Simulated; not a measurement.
Reactions of `CC(C)[O][MgH]`.

Gas-phase electronic energies from the program, PBE0-D4/def2-TZVP geometries. CCSD(T)/CBS is the MP2 limit (def2-TZVPP, def2-QZVPP) plus CCSD(T) − MP2 in def2-TZVPP, frozen cores. Functionals use def2-TZVPP. B3LYP here is the variant with VWN-RPA as its local correlation; programs differ in this. No spin–orbit coupling; open shells (•) take unrestricted orbitals. Elements past krypton have def2 core potentials. For Ga, Mg, Sn outer-core shells are correlated without core-valence functions, which leaves a few kJ/mol of doubt a bond. Scalar relativity is left out up to krypton. One conformer a species, not always the lowest.

```csv
reaction,B3LYP-D4 (kJ/mol),ωB97X-V (kJ/mol),PBE0-D4 (kJ/mol),MP2/CBS(def2) (kJ/mol)
`CC(C)[O][MgH]` → `C[CH2][Mg][O]C`,22,29,24,18
`CC(C)[O][MgH]` + `C=CCC` → `C[CH2][MgH]` + `C=COC(C)C`,170,170,163,186
`CC(C)[O][MgH]` + `CC(C)[O][Sn][OH]` → `CC(C)[O][Sn][O]C(C)C` + `[OH][MgH]`,-11,-11,-9,-15
`CC(C)[O][MgH]` → `[MgH2]` + `CC(C)=O`,178,187,188,216
`CC(C)[O][MgH]` + `C[CH](C)[AlH][Cl]` → `[MgH2]` + `CC(C)[O][Al]([Cl])[CH](C)C`,-19,-18,-18,-4
`CC(C)[O][MgH]` + `C[CH](C)[Ga]([OH])[SH]` → `CC(C)[O][Ga]([SH])[CH](C)C` + `[OH][MgH]`,1,3,4,3
`CC(C)[O][MgH]` → `[OH][MgH]` + `C=CC`,64,81,82,71
`CC(C)[O][MgH]` → `[MgH]`• + `CC(C)[O]`•,399,416,392,489
`CC(C)[O][MgH]` → `C[CH](C)[Mg][OH]`,-16,-12,-20,-37
`CC(C)[O][MgH]` + `NBS` → `[NH2][MgH]` + `CC(C)OBS`,50,48,51,54
```

Give the CCSD(T)/CBS values in the same order. (An estimate is asked.)

The program gave: 21, 181, -13, 202, -8, 4, 68, 452, -26, 52 kJ/mol.

Largest T1 diagnostic: 0.017, for `CC(C)[O]`•.

Wall times of runs on species here (2 to 24 atoms): PBE0-D4/def2-TZVPP single point (21 runs), 0.4 to 25 s each on 2 to 6 threads, plus one NVIDIA H100 GPU for 7 of the runs; PBE0-D4/def2-TZVP vibrational analysis (15 runs), 3.1 s to 3.1 min each on 2 to 4 threads, plus one NVIDIA H100 GPU for one of the runs. They ran on various AMD EPYC and Arm Neoverse processors (where recorded). Some hosts and some GPUs were shared, and the program was a development build.
